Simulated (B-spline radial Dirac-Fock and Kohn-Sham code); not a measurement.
# Ionisation of each subshell: Np

System: the Np atom, configuration [Rn] 5f5 7s2 (an excited configuration); nuclear rms radius 5.7436 fm (A = 237).

Input file task.json (cfg lists n, l and occupation; rrms is the nuclear radius in fm):

```json
{"items": [{
  "Z": 93,
  "q": 0,
  "cfg": [[1, 0, 2], [2, 0, 2], [2, 1, 6], [3, 0, 2], [3, 1, 6], [3, 2, 10], [4, 0, 2], [4, 1, 6], [4, 2, 10], [4, 3, 14], [5, 0, 2], [5, 1, 6], [5, 2, 10], [5, 3, 5], [6, 0, 2], [6, 1, 6], [7, 0, 2]],
  "A": 237,
  "rrms": 5.7436,
  "do": ["binding"]
}]}
```

Command: `python xray_run.py task.json out`

These are calculated numbers from a B-spline atomic structure program; the model is relaxed Dirac-Fock hole states (ΔSCF) with Breit and QED corrections and a finite nucleus. No correlation. Energies are counted from the vacuum level.

All terms are in eV, carry their sign (relaxation lowers the binding energy) and add up to the binding energy; ⟨r⟩ is the mean radius of the orbital in the initial state.

```
subshell  −ε (Koopmans)  relaxation    Gaunt  retardation      QED  binding energy  ⟨r⟩ (bohr)
       K       119537.6     -108.00  -551.76        53.40  -266.10        118665.1       0.013
      L1        22605.9      -65.76   -67.37         5.24   -44.31         22433.7       0.056
      L2        21779.7      -71.65  -113.60        10.78    -3.67         21601.5       0.045
      L3        17736.1      -65.39   -71.61        17.15    -5.81         17610.4       0.055
      M1         5810.0      -38.52   -13.35         1.04   -10.43          5748.7       0.145
      M2         5434.9      -40.15   -22.54         1.74    -1.17          5372.8       0.136
      M3         4491.1      -36.68   -13.72         3.47    -1.56          4442.6       0.154
      M4         3901.5      -40.43   -10.05         0.98     0.73          3852.8       0.133
      M5         3712.6      -39.30    -7.04         1.08     0.26          3667.6       0.139
      N1         1533.8      -19.30    -3.05         0.24    -2.77          1508.9       0.314
      N2         1363.0      -19.48    -5.27         0.39    -0.24          1338.4       0.313
      N3         1112.5      -17.64    -2.87         0.83    -0.35          1092.4       0.348
      N4          839.9      -17.94    -1.63         0.13     0.22           820.7       0.345
      N5          793.6      -17.40    -0.91         0.16     0.11           775.6       0.355
      N6          434.3      -18.25     0.10        -0.10     0.20           416.3       0.344
      N7          422.3      -17.95     0.42        -0.09     0.16           404.8       0.349
      O1          354.4       -9.08    -0.65         0.04    -0.67           344.1       0.658
      O2          285.2       -8.76    -1.11         0.07    -0.03           275.4       0.684
      O3          225.6       -7.76    -0.53         0.18    -0.06           217.4       0.760
      O4          121.0       -6.83    -0.17         0.01     0.07           114.1       0.852
      O5          111.9       -6.51    -0.04         0.01     0.05           105.4       0.880
    O6,7           6.54       -3.30     0.11        -0.02     0.03            3.36       1.487
      P1          57.22       -2.75    -0.12         0.01    -0.12           54.24       1.477
      P2          35.18       -2.45    -0.17         0.01     0.01           32.58       1.645
      P3          25.04       -1.87    -0.07         0.03     0.00           23.13       1.896
      Q1           5.07       -0.19    -0.01         0.00    -0.01            4.87       4.520
```

For the deepest level, K (1s), the Breit terms make up -0.420 % of the binding energy, QED -0.224 % and orbital relaxation -0.091 %.

Spin-orbit splittings: 2p 3991.1 eV, 3p 930.2 eV, 3d 185.2 eV, 4p 245.9 eV, 4d 45.08 eV, 4f 11.44 eV, 5p 57.99 eV, 5d 8.68 eV.
